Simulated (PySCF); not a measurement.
Compound: C3H6ClFSi.
SMILES with atom numbers: `[F:1][Si:2]1([Cl:3])[CH2:4][CH2:5][CH2:6]1` (hydrogens: H7, H8 on C4; H9, H10 on C5; H11, H12 on C6)

Computed with PBE0-D3(BJ)/def2-SVP geometry optimisation, gas phase (PySCF 2.14.0).

Question: What internal coordinates does the optimisation give?

Answer: 
```csv
bond,length (pm)
F1–Si2,162.3
Si2–Cl3,206.1
"Si2–C4, Si2–C6",186.6
"C4–C5, C5–C6",156.4
"C4–H7, C6–H12",110.0
"C4–H8, C6–H11",109.9
C5–H9,110.0
C5–H10,110.0
```

Bonds in one row agree within 1 pm and their mean is given. A selection of angles:
```csv
angle,degrees
F1–Si2–Cl3,106.0
F1–Si2–C4,115.9
Cl3–Si2–C4,118.2
C4–Si2–C6,82.4
Si2–C4–C5,87.0
Si2–C4–H7,116.4
Si2–C4–H8,115.7
C5–C4–H7,114.6
C5–C4–H8,113.9
H7–C4–H8,108.2
C4–C5–C6,103.6
C4–C5–H9,111.4
C4–C5–H10,111.6
H9–C5–H10,107.2
C5–C6–H12,114.4
```

Dihedral angles: F1–Si2–C4–C5 113° (anticlinal); Si2–C4–C5–C6 2° (synperiplanar); C4–C5–C6–Si2 -2° (synperiplanar); F1–Si2–C6–C5 -114° (anticlinal).

The 4-membered ring Si2–C4–C5–C6 has internal angles of 82.4° to 103.6°; it is almost planar, 0.01 Å rms from its mean plane, widest ring torsion 2°. Si2 (fluorine-bound silicon) has angles from 82.4° to 118.2°.

Point group: Cs (every atom within 0.08 Å of its image). PBE0-D3(BJ)/def2-SVP frequencies: not computed here.

On an Arm Neoverse V1 with one thread, shared host with 32 logical CPUs at a one-minute load of 30, this took 62 s of wall time and 0.48 GiB of memory at its peak. These figures are those of the optimisation.
